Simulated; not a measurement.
Born–Oppenheimer molecular dynamics of BClFH4N (8 atoms, charge 0, multiplicity 1). It starts at the highest image of a converged band, a first-order saddle point between two minima.

Theory: RKS LDA/cc-pVDZ.

```json
{"ensemble": "NVE (velocity Verlet)", "time step": "0.5 fs", "steps asked": "200", "starting velocities drawn for": "300 K", "seed": "2239"}
```

First frame:

```xyz
8
Properties=species:S:1:pos:R:3
B -0.069 -0.402 0.091
H -0.310 0.388 1.259
F 1.177 -0.060 -0.310
Cl -1.449 0.005 -0.993
N -0.189 -1.775 0.756
H -0.925 -2.399 0.400
H 0.709 -2.259 0.894
H -0.379 -0.604 1.501
```

Question: What does the run give?

Answer: The run went to its last step.

* steps done: 200
* time covered: 100 fs
* mean temperature over the second half: 1305 K
* spread of the potential energy over the second half: 9.8 meV per atom
* mean potential energy of the second half above the start: -97.3 meV per atom

The conserved energy stayed within 0.14 meV per atom of its start (net change 0.021 meV per atom), so the integration is sound. The kinetic energy rose, since the run started high on the potential surface and went downhill. It ends in pieces (BClFH2N + H2), so much of that is their flight and rotation, not heat. A run of 0.1 ps of so small a system gives no equilibrium averages. The orbitals stay closed-shell, which can raise the energy where a bond breaks towards radicals; this wasn't checked here.

Question: What happens to the structure?

Answer: Between its relaxed ends the band would form H2–H8 and break B1–H2, N5–H8. These pairs go: H2–H8 1.02 → 0.77 Å, B1–H2 1.43 → 8.17 Å, N5–H8 1.40 → 9.54 Å. In the last frame they stand as after the step (other bonds may differ from the relaxed reactants and products). It ends as BClFH2N + H2. Pairs count as bonded within 1.25 times the sum of covalent radii (0.12 Å more for H–H). Another seed would give other details.

Question: How do temperature and energy run in time?

Answer: 
```tsv
time (fs)	T (K)	potential energy less start (eV)	conserved less start (meV/atom)
0	300	0.000	0.00
5	260	0.031	0.05
10	503	-0.157	0.03
15	959	-0.511	0.03
20	1372	-0.831	0.02
25	1569	-0.984	0.04
30	1527	-0.951	0.05
35	1279	-0.759	0.09
40	1078	-0.602	0.13
45	1154	-0.661	0.09
50	1276	-0.756	0.12
55	1461	-0.900	0.09
60	1412	-0.862	0.10
65	1198	-0.696	0.09
70	1154	-0.661	0.09
75	1263	-0.746	0.08
80	1381	-0.838	0.06
85	1354	-0.818	0.03
90	1221	-0.714	0.04
95	1228	-0.719	0.05
100	1286	-0.765	0.02
```

Run time: 4.1 min on 1 thread of Arm Neoverse V2, on a shared host, peak memory 0.12 GiB.
